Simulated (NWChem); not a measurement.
System: C$_{2}$H$_{6}$O$_{2}$Si; SMILES [SiH3]C1OCO1

Here is an NWChem input.

```
start job
memory heap 200 mb stack 900 mb global 1100 mb
geometry units angstroms noautoz
  Si     0.133395    -1.676301     0.000000
  C     -0.616146     0.093238     0.000000
  O     -0.088543     0.925525    -1.027765
  C      0.435676     1.735640     0.000000
  O     -0.088543     0.925525     1.027765
  H     -0.324369    -2.406117     1.219634
  H      1.619464    -1.554233     0.000000
  H     -0.324369    -2.406117    -1.219634
  H     -1.727603     0.093037     0.000000
  H      0.020741     2.764588     0.000000
  H      1.543594     1.779739     0.000000
end
basis spherical
  * library def2-svp
end
dft
  xc xcamb88 1.00 lyp 0.81 vwn_5 0.19 hfexch 1.00
  cam 0.33 cam_alpha 0.19 cam_beta 0.46
  iterations 150
  mulliken
end
task dft energy
```

Excerpt of the output:

```
             Northwest Computational Chemistry Package (NWChem) 7.3.0
             --------------------------------------------------------

 CS  symmetry detected

                             Geometry "geometry" -> ""
                             -------------------------

 Output coordinates in angstroms (scale by  1.889725989 to convert to a.u.)

  No.       Tag          Charge          X              Y              Z
 ---- ---------------- ---------- -------------- -------------- --------------
    1 Si                  14.0000     0.14337685     1.68737165     0.00000000
    2 C                    6.0000    -0.62043655    -0.07605373     0.00000000
    3 O                    8.0000    -0.09957518    -0.91257630    -1.02776500
    4 C                    6.0000     0.41808144    -1.72690025     0.00000000
    5 O                    8.0000    -0.09957518    -0.91257630     1.02776500
    6 H                    1.0000    -0.30847571     2.42086230     1.21963400
    7 H                    1.0000     1.62841111     1.55330104     0.00000000
    8 H                    1.0000    -0.30847571     2.42086230    -1.21963400
    9 H                    1.0000    -1.73185565    -0.06687279     0.00000000
   10 H                    1.0000    -0.00515333    -2.75246222     0.00000000
   11 H                    1.0000     1.52560698    -1.77994915     0.00000000

 Effective nuclear repulsion energy (a.u.)     237.3412888730

      Symmetry information
      --------------------

 Group name             Cs
 Group number              2
 Group order               2
 No. of unique centers     9

                                 NWChem DFT Module
                                 -----------------

 Summary of "ao basis" -> "ao basis" (spherical)
 ------------------------------------------------------------------------------
       Tag                 Description            Shells   Functions and Types
 ---------------- ------------------------------  ------  ---------------------
 Si                         def2-svp                 8       18   4s3p1d
 C                          def2-svp                 6       14   3s2p1d
 O                          def2-svp                 6       14   3s2p1d
 H                          def2-svp                 3        5   2s1p

      Symmetry analysis of basis
      --------------------------

        a'         68
        a"         36

            General Information
            -------------------
          SCF calculation type: DFT
          Wavefunction type:  closed shell.
          No. of atoms     :    11
          No. of electrons :    48
           Alpha electrons :    24
            Beta electrons :    24
          Charge           :     0
          Spin multiplicity:     1
          Use of symmetry is: on ; symmetry adaption is: on
          Maximum number of iterations: 150
          AO basis - number of functions:   104
                     number of shells:    50
          Convergence on energy requested:  1.00D-06
          Convergence on density requested:  1.00D-05
          Convergence on gradient requested:  5.00D-04

              XC Information
              --------------
                     Hartree-Fock (Exact) Exchange  1.000
                   CAM-Becke88 Exchange Functional  1.000
                      VWN V Correlation Functional  0.190 local
              Lee-Yang-Parr Correlation Functional  0.810

           Range-Separation Parameters
           ---------------------------
           Alpha           :  0.19
           Beta            :  0.46
           Gamma           :  0.33
           Short-Range HF  :     F

             Grid Information
             ----------------
          Grid used for XC integration:  medium
          Radial quadrature: Mura-Knowles
          Angular quadrature: Lebedev.
          Tag              B.-S. Rad. Rad. Pts. Rad. Cut. Ang. Pts.
          ---              ---------- --------- --------- ---------
          Si                  1.10       88          11.0       590
          C                   0.70       49          11.0       434
          O                   0.60       49          11.0       434
          H                   0.35       45          13.0       434
          Grid pruning is: on
          Number of quadrature shells:   460
          Spatial weights used:  Erf1

      Superposition of Atomic Density Guess
      -------------------------------------

 Sum of atomic energies:        -516.36614718

      Non-variational initial energy
      ------------------------------

 Total energy =    -518.804846
 1-e energy   =   -1182.652481
 2-e energy   =     426.506346
 HOMO         =      -0.252914
 LUMO         =       0.065261

      Symmetry analysis of molecular orbitals - initial
      -------------------------------------------------

  Numbering of irreducible representations:

     1 a'          2 a"

  Orbital symmetries:

     1 a'          2 a'          3 a"          4 a'          5 a'
     6 a'          7 a'          8 a"          9 a'         10 a'
    11 a"         12 a'         13 a'         14 a'         15 a'
    16 a"         17 a'         18 a'         19 a"         20 a"
    21 a"         22 a'         23 a'         24 a'         25 a"
    26 a'         27 a'         28 a'         29 a'         30 a"
    31 a'         32 a'         33 a"         34 a'

     ---------------------------------------------
      Total Density - Mulliken Population Analysis
     ---------------------------------------------

    Atom       Charge   Shell Charges
 -----------   ------   -------------------------------------------------------
    1 Si  14    13.59   2.00  1.99  1.03  0.28  5.94  1.16  1.08  0.12
    2 C    6     5.59   1.99  0.92  0.27  1.60  0.74  0.08
    3 O    8     8.68   1.99  1.11  0.71  2.99  1.86  0.01
    4 C    6     5.38   1.99  0.90  0.18  1.61  0.61  0.08
    5 O    8     8.68   1.99  1.11  0.71  2.99  1.86  0.01
    6 H    1     1.07   0.69  0.37  0.01
    7 H    1     1.08   0.70  0.37  0.01
    8 H    1     1.07   0.69  0.37  0.01
    9 H    1     0.95   0.71  0.22  0.02
   10 H    1     0.96   0.71  0.23  0.02
   11 H    1     0.96   0.71  0.23  0.02

   convergence    iter        energy       DeltaE   RMS-Dens  Diis-err
 ---------------- ----- ----------------- --------- --------- ---------
 d= 0,ls=0.0,diis     1   -519.2171307593 -7.57D+02  1.06D-02  9.99D-01
 d= 0,ls=0.0,diis     2   -519.2388568376 -2.17D-02  5.06D-03  1.00D+00
 d= 0,ls=0.0,diis     3   -519.3326913871 -9.38D-02  1.08D-03  2.12D-02
 d= 0,ls=0.0,diis     4   -519.3344242520 -1.73D-03  3.97D-04  2.94D-03
 d= 0,ls=0.0,diis     5   -519.3347309826 -3.07D-04  9.30D-05  4.86D-05
  Resetting Diis
 d= 0,ls=0.0,diis     6   -519.3347384651 -7.48D-06  2.27D-05  2.33D-06
 d= 0,ls=0.0,diis     7   -519.3347388737 -4.09D-07  8.42D-06  3.82D-07

         Total DFT energy =     -519.334738873708
      One electron energy =    -1185.659811640474
           Coulomb energy =      480.069613387443
    Exchange-Corr. energy =      -51.085829493628
 Nuclear repulsion energy =      237.341288872952

 Numeric. integr. density =       48.000008955633

                  Occupations of the irreducible representations
                  ----------------------------------------------

                     irrep           alpha         beta
                     --------     --------     --------
                     a'               17.0         17.0
                     a"                7.0          7.0

                       DFT Final Molecular Orbital Analysis
                       ------------------------------------

 Vector   22  Occ=2.000000D+00  E=-4.005671D-01  Symmetry=a"
              MO Center= -9.6D-02, -9.0D-01, -5.6D-16, r^2= 2.0D+00
   Bfn.  Coefficient  Atom+Function         Bfn.  Coefficient  Atom+Function
  ----- ------------  ---------------      ----- ------------  ---------------
    38      0.445057   3 O  pz               66      0.445057   5 O  pz
    41      0.307854   3 O  pz               69      0.307854   5 O  pz
    24     -0.208028   2 C  pz               52     -0.202125   4 C  pz
    35     -0.112103   3 O  s                63      0.112103   5 O  s
    34     -0.086394   3 O  s                62      0.086394   5 O  s

 Vector   23  Occ=2.000000D+00  E=-3.862502D-01  Symmetry=a"
              MO Center= -1.1D-01, -6.8D-01,  9.0D-16, r^2= 2.4D+00
   Bfn.  Coefficient  Atom+Function         Bfn.  Coefficient  Atom+Function
  ----- ------------  ---------------      ----- ------------  ---------------
    36      0.375658   3 O  px               64     -0.375658   5 O  px
    39      0.281758   3 O  px               67     -0.281758   5 O  px
    37      0.244086   3 O  py               65     -0.244086   5 O  py
    40      0.196000   3 O  py               68     -0.196000   5 O  py
    76      0.098090   6 H  s                86     -0.098090   8 H  s

 Vector   24  Occ=2.000000D+00  E=-2.990342D-01  Symmetry=a'
              MO Center= -1.4D-01, -6.0D-01,  2.3D-15, r^2= 3.1D+00
   Bfn.  Coefficient  Atom+Function         Bfn.  Coefficient  Atom+Function
  ----- ------------  ---------------      ----- ------------  ---------------
    36      0.292039   3 O  px               64      0.292039   5 O  px
    90      0.219764   9 H  s                39      0.215093   3 O  px
    67      0.215093   5 O  px               37      0.212536   3 O  py
    65      0.212536   5 O  py               95      0.203828  10 H  s
     3     -0.197043   1 Si s                 9      0.190769   1 Si py

[...]
```

Level: CAM-B3LYP/def2-SVP. Coordinates come from a PBE0/def2-SVP optimisation.
